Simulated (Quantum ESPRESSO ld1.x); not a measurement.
Problem. Po21+, 63 electrons, occupied as [Kr] 4d10 4f14 5s2 5p1. Method: Dirac Kohn-Sham, BLYP, spin-unpolarised, spherical densities, point nucleus; open shells are shared between the two j in proportion to 2j + 1; computed with ld1.x of Quantum ESPRESSO 7.5. Some entries of the table are withheld. Estimate them.

orbital      occ.  eigenvalue (Ry)  r(max) (bohr)  <r> (bohr)
1s1/2           2         -6882.44         0.0094     0.01553
2s1/2           2         -1271.61          0.055     0.06463
2p1/2           2         -1223.74          0.041     0.05289
2p3/2           4         -1043.00          0.048     0.06206
3s1/2           2         -336.028          0.157      0.1679
3p1/2           2         -314.416          0.146      0.1585
3p3/2           4         -273.732          0.162      0.1752
3d3/2           4         -238.551          0.125      0.1519
3d5/2           6         -229.947          0.129      0.1569
4s1/2           2         -105.322          0.348      0.3681
4p1/2           2         -95.8606          0.345      0.3682
4p3/2           4         -85.6383          0.377      0.4020
4d3/2           4         -70.2785          0.368         (1)
4d5/2           6         -68.3473          0.377         (2)
4f5/2           6         -48.3004          0.329      0.4100
4f7/2           8         -47.8314          0.332      0.4151
5s1/2           2         -45.2097          0.721      0.7430
5p1/2    0.333333         -41.4859          0.745         (3)
5p3/2    0.666667         -38.7090          0.800         (4)

Solution. 
(1) 4d3/2 <r> (bohr): 0.4025
(2) 4d5/2 <r> (bohr): 0.4129
(3) 5p1/2 <r> (bohr): 0.7676
(4) 5p3/2 <r> (bohr): 0.8212

The calculation behind this took 0.79 s of wall time on one thread (processor not recorded).
